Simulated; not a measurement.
La12+, 45 electrons, occupied as [Kr] 4d8 5s1 (not the ground configuration). Calculated with a radial shooting solver on a logarithmic mesh with Libxc functionals: scalar-relativistic Kohn-Sham, exchange-only PBE, spin-polarised, spherical densities, point nucleus; open shells are filled with parallel spins first (spin-orbit coupling, left out, can overturn this in heavy ions).

Unscreened Slater integrals over Kohn-Sham orbitals (hartree). They are taken over the spin-up orbitals. Empty in this configuration: 5p.

| integral | value |
|---|---|
| F0(5s,5s) | 0.68923 |
| F0(5s,4d) | 0.82365 |
| G2(5s,4d) | 0.10111 |
| F0(5s,4p) | 0.83466 |
| G1(5s,4p) | 0.076821 |
| F0(5s,4s) | 0.84171 |
| G0(5s,4s) | 0.054779 |
| F0(5s,5p) | 0.66445 |
| G1(5s,5p) | 0.45374 |
| F0(4d,4d) | 1.2381 |
| F2(4d,4d) | 0.63545 |
| F4(4d,4d) | 0.42782 |
| F0(4d,4p) | 1.2805 |
| F2(4d,4p) | 0.66165 |
| G1(4d,4p) | 0.83992 |
| G3(4d,4p) | 0.52834 |
| F0(4d,4s) | 1.3090 |
| G2(4d,4s) | 0.65358 |
| F0(4d,5p) | 0.77976 |
| F2(4d,5p) | 0.26657 |
| G1(4d,5p) | 0.079115 |
| G3(4d,5p) | 0.080014 |
| F0(4p,4p) | 1.3293 |
| F2(4p,4p) | 0.70014 |
| F0(4p,4s) | 1.3611 |
| G1(4p,4s) | 0.92831 |
| F0(4p,5p) | 0.78962 |
| F2(4p,5p) | 0.25272 |
| G0(4p,5p) | 0.054022 |
| G2(4p,5p) | 0.071555 |
| F0(4s,4s) | 1.3961 |
| F0(4s,5p) | 0.79595 |
| G1(4s,5p) | 0.071857 |
| F0(5p,5p) | 0.64310 |
| F2(5p,5p) | 0.34866 |

Derived for the open shells (J is the average intra-shell exchange parameter used in DFT+U). 4d: Racah B = F2/49 - 5 F4/441 = 0.008118 hartree, C = 35 F4/441 = 0.03395 hartree, C/B = 4.18, F4/F2 = 0.673, J = (F2 + F4)/14 = 0.07595 hartree.

The calculation behind this needed 0.21 s on one thread (processor not recorded).
